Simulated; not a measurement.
A set of 12 reactions (isomerisation), with CCSD(T)/CBS values in kJ/mol:

```tsv
reaction	ΔE
`[SiH3][GeH]1[CH2][O]1` → `[SiH3][CH]1[O][GeH2]1`	25.9
`CCCCCCCC` → `CC(C)CC(C)(C)C`	-9.6
`F[SiH2]C1C=NC1` → `C=N/C([SiH3])=C\F`	201.4
`BC([SiH3])BCl` → `CBB([SiH3])Cl`	75.2
`C=C(C)O` → `CCC=O`	-13.2
`C=C(O)OC` → `C=C(O)CO`	-16.1
`[NH]=[Ta]([OH])([OH])[OH]` → `[NH2][Ta](=[O])([OH])[OH]`	-71.3
`CC#C[O][GeH3]` → `C#C[CH](O)[GeH3]`	48.1
`O=[C](O)[GeH3]` → `O=C[O][GeH3]`	-54.0
`OC[NH][GeH3]` → `N[CH2][GeH2][OH]`	-64.7
`B[SiH2]CN` → `CNB[SiH3]`	-183.1
`OC1=C[SiH]1S` → `O=CC([SiH3])=S`	34.5
```

Program: an electronic-structure code. Geometries: PBE0-D4/def2-TZVP. ΔE: electronic, gas phase. CBS: MP2 limit from def2 TZ/QZ plus the TZ coupled-cluster correction, frozen cores. DFT in def2-TZVPP. B3LYP here is the variant with VWN-RPA as its local correlation; programs differ in this. Elements past krypton have def2 core potentials. For Ge, Ta outer-core shells are correlated without core-valence functions, which leaves a few kJ/mol of doubt a bond. Scalar relativity is left out up to krypton. One conformer a species, not always the lowest.

Problem. Give the mean, mean absolute and largest difference (level minus CCSD(T)/CBS, kJ/mol) for: r2SCAN-D4, B3LYP-D4, ωB97X-V, ωB97M-V, B2PLYP, r2SCAN, PBE0, B3LYP, HF/def2-TZVPP, SCS-MP2/def2-TZVPP, HF/def2-QZVPP, MP2/def2-QZVPP, MP2/CBS(def2), CCSD/CBS(def2). (Estimate.)

Solution. Computed: 
| level | mean | mean absolute | largest |
| --- | --- | --- | --- |
| r2SCAN-D4 | 1.6 | 7.8 | -17.1 |
| B3LYP-D4 | -2.0 | 8.5 | -30.1 |
| ωB97X-V | 1.6 | 5.3 | 13.1 |
| ωB97M-V | 2.1 | 3.7 | 10.2 |
| B2PLYP | -1.1 | 7.1 | -15.3 |
| r2SCAN | 1.9 | 8.1 | 16.9 |
| PBE0 | 4.5 | 9.1 | 24.6 |
| B3LYP | -0.6 | 10.7 | -29.9 |
| HF/def2-TZVPP | 1.8 | 13.9 | 29.8 |
| SCS-MP2/def2-TZVPP | -1.4 | 5.6 | -13.2 |
| HF/def2-QZVPP | 2.1 | 14.1 | 31.1 |
| MP2/def2-QZVPP | 1.3 | 6.0 | 15.6 |
| MP2/CBS(def2) | 1.9 | 6.0 | 17.0 |
| CCSD/CBS(def2) | 1.2 | 2.2 | 5.0 |

The largest T1 diagnostic in the set is 0.020, for `[NH2][Ta](=[O])([OH])[OH]` (customary mark 0.02).

CCSD(T)/CBS is a level of theory with its own doubt, and the functionals carry their triple-zeta basis error, so these figures describe this set and don't rank the functionals.

Wall-clock times of runs on species here (8 to 26 atoms): PBE0-D4/def2-TZVPP single point (24 runs), 1.1 to 4.6 s each on 2 to 6 threads, plus one NVIDIA H100 GPU for 2 of the runs; B97M-V/def2-TZVPP single point (11 runs), 3.4 to 15 s each on 2 to 6 threads, plus one NVIDIA H100 GPU for 2 of the runs; MP2/def2-QZVPP single point (24 runs), 5.5 to 61 s each on 2 to 6 threads, plus one NVIDIA H100 GPU for 2 of the runs; CCSD(T)/def2-TZVPP single point (24 runs), 26 s to 11 min each on 2 to 6 threads, plus one NVIDIA H100 GPU for 2 of the runs. They ran on various AMD EPYC, Arm Neoverse and Intel Xeon processors (where recorded). Some hosts and some GPUs were shared with other jobs. The program was a development build.
